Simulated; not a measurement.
GaMe2(nacnacH) (C5H11GaN2), relaxed as a singlet with RKS PBE0-D4/def2-SVP, starting from the GFN1-xTB geometry. Force threshold 0.02 eV/Å.

Start:

```xyz
19

C     0.1935    2.1583   -1.3100
C    -2.1361   -0.5906   -1.2782
C     0.3313   -0.2277    2.1829
C     1.3626   -1.0675    1.7934
C     1.6745   -1.3735    0.4781
Ga   -0.4745    0.3702   -0.6201
N    -0.4836    0.3983    1.3641
N     1.0449   -0.9054   -0.5757
H     1.0773    2.4851   -0.7556
H    -0.5610    2.9441   -1.2203
H     0.4699    2.1069   -2.3667
H    -2.2312   -1.5748   -0.8112
H    -2.1214   -0.7394   -2.3613
H    -3.0467   -0.0301   -1.0504
H    -1.1797    0.9640    1.8412
H     0.1946   -0.0868    3.2567
H     1.9604   -1.5203    2.5688
H     2.5083   -2.0603    0.3200
H     1.4172   -1.2506   -1.4558
```

Problem. Estimate the energy that the relaxation releases and the steps that it takes.

Solution. 0.07 eV, in 4 steps; 22 s on 4 threads of Arm Neoverse V1 on a shared host. No frequencies were taken in this run, so the end may be a saddle point.

Problem. Does the start keep its bonding?

Solution. By distances, no bond broke or formed. The bond that changes most is C1–Ga6, from 2.03 to 1.98 Å (atoms count from 1).

Problem. Predict the relaxed structure.

Solution. 
```xyz
19

C     0.1460    2.1131   -1.3123
C    -2.0920   -0.5420   -1.2790
C     0.3244   -0.2271    2.1874
C     1.3657   -1.0782    1.8020
C     1.6786   -1.3791    0.4720
Ga   -0.4635    0.3645   -0.6106
N    -0.4940    0.4142    1.3822
N     1.0666   -0.9136   -0.5949
H     1.0472    2.4592   -0.7818
H    -0.6304    2.8879   -1.2024
H     0.3897    2.0519   -2.3858
H    -2.2248   -1.5245   -0.7989
H    -2.0498   -0.7002   -2.3690
H    -2.9954    0.0566   -1.0759
H    -1.1837    0.9787    1.8677
H     0.1836   -0.0867    3.2694
H     1.9648   -1.5409    2.5857
H     2.5174   -2.0727    0.3125
H     1.4496   -1.2611   -1.4682
```
Bond lengths: 2 × C–C 1.40 Å; 2 × Ga–N 1.99 Å; 2 × C–Ga 1.98 Å; 2 × C–N 1.32 Å; 9 × C–H 1.09 to 1.10 Å; 2 × H–N 1.01 Å.
